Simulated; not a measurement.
[Cu(CN)2F2]2- (CuC₂N₂F₂²⁻). Charge -2, multiplicity 2. Geometry relaxed at B3LYP-D4/def2-SVPD.

Cartesian coordinates in Å:
```
Cu -0.224 -0.426 0.375
C -0.958 1.398 -0.160
N -1.413 2.416 -0.514
C 1.489 -0.389 -0.728
N 2.503 -0.344 -1.310
F -0.543 -2.322 0.133
F -0.854 -0.334 2.205
```

A multiply charged anion in the gas phase is held together partly by the finite basis.

Q: Estimate the harmonic wavenumbers at UKS B3LYP-D4/def2-SVPD (unscaled). Is this a minimum?

A: 55, 88, 109, 136, 190, 254, 268, 282, 310, 329, 361, 397, 430, 2226, 2229 cm⁻¹. Yes, no mode is imaginary beyond noise. Zero-point energy 45.8 kJ/mol. Hardware: 4 threads of Arm Neoverse N1 on a shared host. Wall time 4.9 min, peak host memory 0.82 GiB.
